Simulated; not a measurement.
Gas-phase electronic energies from the program, PBE0-D4/def2-TZVP geometries. CCSD(T)/CBS is the MP2 limit (def2-TZVPP, def2-QZVPP) plus CCSD(T) − MP2 in def2-TZVPP, frozen cores. This one scheme is used for every species. Functionals use def2-TZVPP. Each species was taken in one conformer, which may not be the lowest.

Consider the ligand exchange at the Si–O bond: `CO[Si]OC` + NH₃ → `CO[Si]N` + CH₃OH.

`CO[Si]OC`:

Cartesian coordinates in Å:
```
C -0.860 1.270 -0.703
O 0.053 1.706 0.275
Si 1.264 1.100 1.205
O 1.298 -0.531 1.012
C 0.542 -1.547 0.399
H -1.772 0.889 -0.234
H -1.128 2.120 -1.334
H -0.436 0.488 -1.337
H 0.710 -2.482 0.938
H 0.857 -1.687 -0.638
H -0.529 -1.326 0.416
```

NH₃:

Cartesian coordinates in Å:
```
N 0.166 0.218 0.067
H -0.424 -0.057 0.843
H -0.447 0.436 -0.709
H 0.705 -0.597 -0.200
```

`CO[Si]N`:

Z-matrix (Å, degrees):
```
C
O 1 1.408
H 1 1.093 2 109.6
H 1 1.097 2 112.1 3 -120.5
H 1 1.093 2 109.6 3 119.0
Si 2 1.660 1 122.8 3 120.5
N 6 1.705 2 97.4 1 180.0
H 7 1.007 6 122.1 2 180.0
H 7 1.010 6 124.6 2 0.0
```

CH₃OH:

```xyz
6

C    -0.184   -0.110   -0.285
O     0.717   -0.209    0.794
H    -0.193   -1.079   -0.783
H     0.123    0.647   -1.018
H    -1.206    0.114    0.044
H     0.744    0.636    1.248
```

```csv
level,ΔE (kJ/mol)
PBE0,24.0
BHLYP,29.5
```

Q: What does CCSD(T)/CBS give? (Best estimate.)

A: the program gave: +30.0 kJ/mol. The listed levels differ from it by -6.0, -0.5 kJ/mol.

Largest T1 diagnostic among the species: 0.014.

The D4 term adds +5.6 kJ/mol with B3LYP and +3.4 kJ/mol with PBE0; it sums over pairs of atoms, weighted by their polarisabilities, and B3LYP, whose exchange is more repulsive, gets the larger term. In def2-TZVPP, CCSD(T) changes the Hartree–Fock value by +3.0 kJ/mol (the triples alone add +1.0 kJ/mol) and MP2 changes it by +3.6 kJ/mol.

B3LYP here is the variant with VWN-RPA as its local correlation; programs differ in this.

CCSD(T)/CBS has its own doubt, a few kJ/mol and more with outer-core shells, so smaller differences from it don't rank the levels.

Wall-clock times of runs on species here (4 to 11 atoms): PBE0-D4/def2-TZVPP single point (4 runs), 0.46 to 2.8 s each on 2 to 4 threads; PBE0-D4/def2-TZVP relaxation (4 runs), 2.4 to 27 s each on 2 to 4 threads; MP2/def2-QZVPP single point (2 runs), 8 to 25 s each on 4 threads; CCSD(T)/def2-TZVPP single point (4 runs), 1.6 s to 2.7 min each on 2 to 4 threads; PBE0-D4/def2-TZVP vibrational analysis (4 runs), 7.5 s to 2.4 min each on 2 to 4 threads; CCSD(T)/def2-QZVPP single point (2 runs), 10 to 87 s each on 2 threads. They ran on AMD EPYC 7R13 or Arm Neoverse V2 (where recorded). Some hosts were shared with other jobs. The program was a development build.
